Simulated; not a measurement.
Cost and result for the atomization energy of `C[SiH](O)[SeH]` (10 atoms, 9 bonds).

```xyz
10

C     0.508   -1.290    0.125
Si   -0.345    0.243   -0.468
O     0.847    1.281   -0.926
Se   -1.717    1.173    1.105
H    -0.221   -2.052    0.403
H     1.151   -1.689   -0.664
H     1.131   -1.071    0.994
H    -1.294   -0.032   -1.580
H     0.586    2.187   -1.099
H    -0.647    1.250    2.109
```

Charge 0, multiplicity 1. Correlated methods include outer-core shells of Se, which these sets cover unevenly. Scalar relativity is left out up to krypton. Geometry: relaxed with PBE0-D4/def2-TZVP. It is one conformer, not always the lowest. Program: an electronic-structure code. All runs use 4 threads of an Intel Xeon 6975P-C on a shared host. Times are those of one run each, without the atoms' runs, and a repeat can differ threefold. Electronic energies, without spin–orbit coupling; frozen cores. CCSD(T)/CBS adds CCSD(T) − MP2 in def2-TZVPP to the MP2 limit, and its time is that of the two runs behind it. T1 = 0.010. With those shells the extrapolation isn't a true limit.

CCSD(T)/CBS is a level of theory with its own doubt, some kJ/mol a heavy atom from the limit and from the frozen cores, so smaller differences don't rank the functionals.

| level | functions | wall time |
| --- | --- | --- |
| BLYP-D4/def2-TZVPP | 236 | 1.1 s |
| PBE0-D4/def2-TZVPP | 236 | 1.6 s |
| BHLYP-D4/def2-TZVPP | 236 | 1.8 s |
| CAM-B3LYP-D4/def2-TZVPP | 236 | 2.1 s |
| r2SCANh-D4/def2-TZVPP | 236 | 2.4 s |
| PBE-QIDH/def2-TZVPP | 236 | 2.8 s |
| B2PLYP/def2-TZVPP | 236 | 2.9 s |
| CCSD(T)/def2-SVP | 108 | 2.9 s |
| B97M-V/def2-TZVPP | 236 | 3.8 s |
| ωB97M-V/def2-TZVPP (with forces) | 236 | 6 s |
| MP2/def2-QZVPP | 453 | 12 s |
| CCSD(T)/def2-TZVPP | 236 | 33 s |
| CCSD(T)/CBS(def2) | – | 44 s |

Question: What atomization energy does each give, and how far from CCSD(T)/CBS? (Estimate.)

Answer: The calculation gave: 
| level | atomization (kcal/mol) | difference from CCSD(T)/CBS | per bond |
| --- | --- | --- | --- |
| BLYP-D4/def2-TZVPP | 830.0 | -10.7 | -1.2 |
| PBE0-D4/def2-TZVPP | 831.4 | -9.3 | -1.0 |
| BHLYP-D4/def2-TZVPP | 813.8 | -26.9 | -3.0 |
| CAM-B3LYP-D4/def2-TZVPP | 836.9 | -3.8 | -0.4 |
| r2SCANh-D4/def2-TZVPP | 833.8 | -6.9 | -0.8 |
| PBE-QIDH/def2-TZVPP | 828.3 | -12.4 | -1.4 |
| B2PLYP/def2-TZVPP | 825.3 | -15.4 | -1.7 |
| CCSD(T)/def2-SVP | 778.2 | -62.5 | -6.9 |
| B97M-V/def2-TZVPP | 837.2 | -3.5 | -0.4 |
| ωB97M-V/def2-TZVPP (with forces) | 836.9 | -3.8 | -0.4 |
| MP2/def2-QZVPP | 840.0 | -0.7 | -0.1 |
| CCSD(T)/def2-TZVPP | 816.8 | -23.9 | -2.7 |
| CCSD(T)/CBS(def2) | 840.7 | 0.0 | 0.0 |

In def2-TZVPP, CCSD(T) changes the Hartree–Fock value by +205.3 kcal/mol (the triples alone add +11.1 kcal/mol) and MP2 changes it by +214.4 kcal/mol; breaking electron pairs costs correlation energy, which Hartree–Fock lacks. From BLYP to BHLYP (50 % exact exchange), in def2-TZVPP and without D4, the atomization energy moves by −11.7 kcal/mol: exact exchange takes away binding that semilocal exchange gives to molecules. At CCSD(T), def2-SVP lies −62.5 kcal/mol from the extrapolated value and def2-TZVPP −24.0 kcal/mol: correlation converges slowly with the basis, and small sets miss more of it in the bonded molecule than in its fragments.

For some Ge, Se and Sn compounds the MP2-based and the directly extrapolated limit differ by 10 to 25 kJ/mol.
